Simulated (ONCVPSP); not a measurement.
Which change was made? (Np, ONCV)

* Element: neptunium (Np)
* Generator: ONCVPSP 4.0.1
* Type: optimised norm-conserving Vanderbilt (ONCV)
* Functional: PBE
* Relativity: scalar-relativistic
* Frozen core: [Xe] 4f14
* Valence charge: 25
* Reference configuration: 5d10 5f4 6s2 6p6 6d1 7s1 (charge +1)
* Partial waves: 6s+7s: rc 2.05 bohr, ncon 3, nbas 6, qcut 5.8 1/bohr, 2 projectors; 6p: rc 1.70 bohr, ncon 3, nbas 8, qcut 5.8 1/bohr, 1 projector; 5d+6d: rc 1.45 bohr, ncon 4, nbas 9, qcut 12.8 1/bohr, 2 projectors; 5f: rc 1.20 bohr, ncon 4, nbas 8, qcut 8.4 1/bohr, local
* Local potential: the f channel
* Core correction: Teter function, parameters optimised by the program

Cutoffs, loose and tight: the cutoffs (Ha) at which the residual kinetic energy of the hardest occupied pseudo-wave falls to 1 and 0.1 mHa per electron. They do not see the model core or the augmentation charge, which bear on the density cutoff. Test errors are all-electron minus pseudo excitation energies from the reference, over the configurations 5d10 5f4 6s2 6p6 6d1 7s2; 5d10 5f4 6s2 6p6 6d1 7s0; 5d10 5f4 6s2 6p6 6d0 7s0; 5d10 5f5 6s2 6p6 6d0 7s2; variants that change the core or the reference have their own tests. The largest error is taken over the tests solved by every variant that gives reliable tests at all, those not shown here included: 5d10 5f4 6s2 6p6 6d0 7s0; 5d10 5f4 6s2 6p6 6d1 7s0; 5d10 5f4 6s2 6p6 6d1 7s2.

The base gives: outcome: generated; cutoff, loose: 172 Ha; cutoff, tight: 197 Ha; bound ghosts: p; GHOST(+) flags above zero: s; largest test error (meV): -13.

Task: After one change the result is: outcome: failed: oncvpsp: lschvkbb ERROR 4 2 100. Which change was it?
A. p: qcut 7.3
B. f: nproj 1; local potential polynomial inside 0.85 bohr (lpopt 5, dvloc0 -1 Ha)
C. d: qcut 17

Result: C. The others give: p: qcut 7.3 → outcome: failed: ERROR pspot: first pseudo wave function has node, program will stop | f: nproj 1; local potential polynomial inside 0.85 bohr (lpopt 5, dvloc0 -1 Ha) → outcome: generated; cutoff, loose: 172 Ha; cutoff, tight: 197 Ha; bound ghosts: s, p; GHOST(+) flags above zero: s; largest test error (meV): -12.

Cost: 4 timed runs behind this (2 unconverged or failed) lasted 0.51 to 9.1 s of wall time each, on one thread (processor not recorded).
